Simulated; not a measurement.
Reactions of C₂H₁₀ClGeNSi (`CC[N]([GeH3])[SiH2]Cl`).

Calculated with an electronic-structure code (gas phase, PBE0-D4/def2-TZVP geometries, no zero-point term in ΔE). CCSD(T)/CBS is the MP2 limit (def2-TZVPP, def2-QZVPP) plus CCSD(T) − MP2 in def2-TZVPP, frozen cores. This one scheme is used for every species. Functionals use def2-TZVPP. B3LYP here is the variant with VWN-RPA as its local correlation; programs differ in this. For Br, Ge outer-core shells are correlated without core-valence functions, which leaves a few kJ/mol of doubt a bond. Scalar relativity is left out up to krypton. One conformer a species, not always the lowest.

```csv
reaction,B3LYP-D4 (kcal/mol),CCSD/CBS(def2) (kcal/mol),PBE0-D4 (kcal/mol),B2PLYP (kcal/mol)
`CC[N]([GeH3])[SiH2]Cl` + `[SH][GeH3]` → `Cl[SiH2][S][GeH3]` + `CC[NH][GeH3]`,3.9,3.1,1.6,2.8
`CC[N]([GeH3])[SiH2]Cl` + `N[Si](Cl)(Cl)Cl` → `Cl[SiH2]N[Si](Cl)(Cl)Cl` + `CC[NH][GeH3]`,2.5,2.5,2.5,2.1
`CC[N]([GeH3])[SiH2]Cl` + `[NH2][AlH2]` → `[AlH2][NH][SiH2]Cl` + `CC[NH][GeH3]`,2.3,1.5,1.7,0.6
`CC[N]([GeH3])[SiH2]Cl` + `C[SiH2]C` → `C[SiH](C)[SiH2]Cl` + `CC[NH][GeH3]`,18.2,19.0,15.3,18.5
`CC[N]([GeH3])[SiH2]Cl` + `BCCBr` → `[GeH3][CH2]CBr` + `BN(CC)[SiH2]Cl`,-26.7,-26.3,-27.1,-27.5
`CC[N]([GeH3])[SiH2]Cl` + `BCBF` → `FB[CH2][GeH3]` + `BN(CC)[SiH2]Cl`,-26.7,-26.6,-26.9,-27.4
```

(1) Give the CCSD(T)/CBS values in the same order. (Estimate.)

Largest T1 diagnostic: 0.013, for `BCBF`.

## Answers

(1) Computed: 3.1, 2.8, 2.1, 19.1, -26.6, -26.8 kcal/mol.

Wall-clock times of runs on species here (6 to 16 atoms): PBE0-D4/def2-TZVPP single point (15 runs), 1.5 to 7 s each on 2 to 4 threads, plus one NVIDIA H100 GPU for 4 of the runs; PBE0-D4/def2-TZVP vibrational analysis (10 runs), 33 s to 2.4 min each on 2 to 4 threads, plus one NVIDIA H100 GPU for 2 of the runs. They ran on various AMD EPYC and Arm Neoverse processors (where recorded). Some hosts and some GPUs were shared with other jobs. The program was a development build.
